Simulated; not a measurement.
Input file for `CC([SiH3])CCl`:

```yaml
crystal:
  periodic: [false, false, false]
  atoms:
    - {symbol: C, position_ang: [-1.341338, 0.218013, 0.661831]}
    - {symbol: C, position_ang: [0.079615, 0.398439, 0.137995]}
    - {symbol: Si, position_ang: [1.182801, -1.037419, 0.684996]}
    - {symbol: C, position_ang: [0.139939, 0.536746, -1.365919]}
    - {symbol: Cl, position_ang: [-0.722731, 1.995537, -1.963206]}
    - {symbol: H, position_ang: [-1.971811, 1.061416, 0.371473]}
    - {symbol: H, position_ang: [-1.357501, 0.144723, 1.751298]}
    - {symbol: H, position_ang: [-1.797459, -0.691947, 0.260077]}
    - {symbol: H, position_ang: [0.517743, 1.301607, 0.581104]}
    - {symbol: H, position_ang: [2.579358, -0.836326, 0.212088]}
    - {symbol: H, position_ang: [0.668078, -2.315761, 0.121721]}
    - {symbol: H, position_ang: [1.177133, -1.127919, 2.168570]}
    - {symbol: H, position_ang: [1.163332, 0.635479, -1.727269]}
    - {symbol: H, position_ang: [-0.329958, -0.311688, -1.865961]}
basis:
  gaussian: {orbitals: def2-TZVPP}
correlation: {method: ccsd_t}
```

```sh
$ dft run in.yaml --threads 4 --pin off --events-out ev --progress --plain --max-ram 10444MiB
```

The program prints (abridged):

```
Functional definition: HF
1740 factors; integrals over basis functions are off by at most 9.8e-4 eV
mean field evaluation 1: about -23597.9743 eV, gradient 3.2e1 eV
mean field evaluation 2: about -23598.2404 eV, gradient 3.2e1 eV
mean field evaluation 4: about -23601.4953 eV, gradient 4.4e0 eV
mean field evaluation 8: about -23601.5622 eV, gradient 2.6e-1 eV
mean field -23601.56249928 eV, -867.3414241351 hartree, gradient 2.3e-6 eV, S^2 0.000000; 0 other end points of the search recorded, 0 dependent functions left out
13 core orbitals not correlated: weight in the atoms' cores, before any rotation towards them, 1.000 or more for the frozen orbitals, at most 0.000 for the correlated occupied ones
reference -23601.56249928 eV, -867.3414241351 hartree; 16, 16 occupied and 274, 274 virtual orbitals, 1740 factors
second order -23.09625424 eV of doubles, -0.00000000 eV of singles
cycle   1  -24.22800116 eV  change    -1.1e0 eV  update   9.9e-2
cycle   2  -24.85456749 eV  change   -6.3e-1 eV  update   2.9e-2
cycle   3  -24.94351757 eV  change   -8.9e-2 eV  update   1.1e-2
cycle   4  -24.93782780 eV  change    5.7e-3 eV  update   2.8e-3
cycle   5  -24.93749421 eV  change    3.3e-4 eV  update   1.0e-3
cycle   6  -24.93746341 eV  change    3.1e-5 eV  update   3.0e-4
cycle   7  -24.93738038 eV  change    8.3e-5 eV  update   1.0e-4
cycle   8  -24.93738070 eV  change   -3.2e-7 eV  update   3.4e-5
perturbative correction -1.00222036 eV, -0.0368309189 hartree
Total energy: -23627.50210034 eV, -868.2946868914 hartree
```

Run time 11 min (4 threads of an Arm Neoverse V2 on a shared host); peak host memory 3.9 GiB.

The correlation energy is -25.940 eV, 3.9 % of it from (T); the T1 diagnostic reads 0.0098.
